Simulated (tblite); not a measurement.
Compound: C5H8FO2 (doublet state).
Numbering: `[CH3:1][CH:2][O:3][C@@H:4]1[O:5][CH2:6][C@H:7]1[F:8]` (hydrogens: H9, H10, H11 on C1; H12 on C2; H13 on C4; H14, H15 on C6; H16 on C7)

Structure used (GFN2-xTB), in Å, numbered top down from 1:
```
atom  x, y, z in Å
C1     2.8266   -0.5043   -0.6481
C2     1.6340    0.3594   -0.5274
O3     0.4116   -0.2922   -0.5383
C4    -0.6771    0.4682   -0.1910
O5    -0.7732    0.7618    1.2083
C6    -2.0522    0.1330    1.3215
C7    -1.9780   -0.3404   -0.1313
F8    -2.9818    0.0939   -0.9456
H9     3.6591    0.0663   -1.0552
H10    2.6041   -1.3445   -1.3017
H11    3.1426   -0.9096    0.3215
H12    1.6700    1.3145   -0.0314
H13   -0.7373    1.3940   -0.7859
H14   -2.0656   -0.6439    2.0870
H15   -2.8443    0.8643    1.5006
H16   -1.8461   -1.4114   -0.2943
```

Computed values, GFN2-xTB/tblite, gas phase, harmonic and unscaled. The method is semi-empirical: single wavenumbers can be off by several per cent or more. One conformer, not necessarily the lowest. Open shells enter through the occupations alone, without spin polarisation, and single modes of such species can be off by tens of per cent.

Harmonic wavenumbers (cm⁻¹): 48.7, 53.5, 107.2, 124.1, 133.9, 288.7, 334.6, 366.0, 451.8, 459.3, 593.1, 711.9, 884.3, 944.5, 983.4, 1010.9, 1032.9, 1044.9, 1080.3, 1106.6, 1115.1, 1129.4, 1143.9, 1164.9, 1196.8, 1226.4, 1239.9, 1285.6, 1308.6, 1329.2, 1388.7, 1451.6, 1452.7, 1467.0, 2842.6, 2876.2, 2956.0, 2974.6, 2984.7, 3018.7, 3038.8, 3094.1.

A = 4776, B = 1103, C = 970.3 MHz; mass 119.051 u (most abundant isotopes); point group C1, symmetry number 1; spin multiplicity 2.

Q: Zero-point energy?

A: Half the sum of the wavenumbers: 26723 cm⁻¹ = 76.41 kcal/mol.

Q: Give the ideal-gas entropy at 400 K and 1 bar in the rigid-rotor, harmonic-oscillator model (classical rotation).

A: Translation 41.72, rotation 29.41, vibration 34.53, spin (R ln 2) 1.38: S = 107.0 cal/(mol K).

Q: And Cp and H(400 K) − H(0)?

A: Cp = 40.94 cal/(mol K), of which vibrations give 32.99 (their classical limit is 42 R = 83.5); H(400 K) − H(0) = 9.99 kcal/mol without the zero-point energy, 6.81 from vibrations.

Q: Which modes carry the vibrational entropy at 400 K?

A: 48.7 cm⁻¹: 5.45; 53.5 cm⁻¹: 5.27; 107.2 cm⁻¹: 3.89; 124.1 cm⁻¹: 3.61; 133.9 cm⁻¹: 3.46; 288.7 cm⁻¹: 2.00 cal/(mol K); the other 36 give 10.86 together.

Q: How do the functions run with temperature in this model?

A: 
| T (K) | S (cal/(mol K)) | Cp (cal/(mol K)) | H − H(0) (kcal/mol) | G − H(0) (kcal/mol) | ln q(vib) |
| --- | --- | --- | --- | --- | --- |
| 100 | 70.5 | 17.9 | 1.31 | -5.74 | 1.92 |
| 200 | 85.0 | 24.8 | 3.45 | -13.56 | 4.40 |
| 300 | 96.5 | 32.6 | 6.31 | -22.65 | 6.65 |
| 500 | 117.0 | 48.3 | 14.46 | -44.04 | 10.94 |
| 800 | 143.3 | 63.5 | 31.46 | -83.22 | 17.09 |
| 1000 | 158.2 | 69.9 | 44.84 | -113.41 | 20.92 |

q(vib) and H(0) count from the zero-point level.

Q: What must be added to the electronic energy to get the Gibbs energy at 400 K and 1 bar?

A: ZPE + [H(400 K) − H(0)] − T·S = 76.41 + 9.99 − 42.82 = 43.58 kcal/mol.

Hindered rotation and anharmonicity are outside this model. Other conformers, if any are populated, would add a mixing term that is left out. The structure is chiral; the term R ln 2 for an equal mix with its mirror image is left out.

Time and hardware: the GFN2-xTB harmonic vibrations run behind this (16 atoms in its input) took 0.44 s (wall time) on one thread of Arm Neoverse V1. The host was shared with other jobs, which can slow a run.
